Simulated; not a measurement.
The promethium ion Pm36+, configuration [Ar] 3d6 4f1 (not the ground configuration). Method: scalar-relativistic Kohn-Sham, PW91, spin-polarised, spherical densities, point nucleus; open shells are filled with parallel spins first (spin-orbit coupling, left out, can overturn this in heavy ions); computed with a radial shooting solver on a logarithmic mesh with Libxc functionals.

Local quantities along the radius. ELF = 1/(1 + alpha^2) is the electron localisation function; alpha = (tau - tau_W)/tau_unif compares the Pauli kinetic energy density with that of the uniform gas (summed over spins); r v_xc is r times the local exchange-correlation potential of spin up (hartree bohr); 4 pi r^2 rho is in e/bohr; -r V(r) is the screened charge that the Kohn-Sham potential of spin up presents (atomic units). tau is taken from the large components.

r (bohr),ELF,alpha,r v_xc,4 pi r^2 rho,-r V(r)
0.0008225,0.999,0.02357,-0.1060,2.440,60.83
0.001046,0.999,0.02365,-0.1153,3.649,60.77
0.001329,0.999,0.02414,-0.1280,5.415,60.68
0.00169,0.999,0.02513,-0.1446,7.962,60.58
0.002131,0.999,0.02674,-0.1647,11.43,60.45
0.002709,0.999,0.02931,-0.1904,16.36,60.29
0.003444,0.999,0.03325,-0.2213,22.97,60.09
0.004378,0.998,0.03929,-0.2574,31.48,59.83
0.005566,0.998,0.04879,-0.2985,41.84,59.50
0.007075,0.996,0.06433,-0.3437,53.49,59.09
0.008995,0.992,0.09120,-0.3910,65.17,58.59
0.01143,0.981,0.1409,-0.4372,74.83,57.97
0.01442,0.948,0.2345,-0.4771,80.06,57.26
0.01833,0.843,0.4319,-0.5096,79.82,56.37
0.0233,0.603,0.8118,-0.5325,75.09,55.32
0.02963,0.370,1.304,-0.5515,70.81,54.09
0.03766,0.341,1.389,-0.5915,73.65,52.68
0.04788,0.518,0.9643,-0.6959,86.00,51.12
0.06086,0.721,0.6225,-0.8162,100.00,49.40
0.07737,0.768,0.5500,-0.8901,101.0,47.52
0.09758,0.609,0.8017,-0.9048,84.65,45.63
0.124,0.320,1.459,-0.8983,65.36,43.64
0.1577,0.370,1.305,-1.001,63.23,41.76
0.2005,0.679,0.6873,-1.169,70.66,40.07
0.2548,0.786,0.5216,-1.198,61.48,38.64
0.324,0.656,0.7241,-1.053,34.45,37.62
0.4118,0.220,1.881,-0.8152,12.19,37.00
0.5236,0.032,5.501,-0.6189,3.334,36.67
0.6603,0.009,10.55,-0.4522,0.9430,36.46
0.8394,0.002,25.18,-0.5389,0.1828,36.54
1.067,0.000,109.8,-0.1659,0.01549,36.17
1.356,0.000,1051,-0.002804,0.0004110,36.00

On this mesh the ELF has minima near r = 0.033, 0.14 bohr, which separate the shells, and maxima near 0.077 (0.77), 0.25 (0.79).

The run behind this took 0.16 s on one thread of Arm Neoverse V2. The host was shared with other jobs.
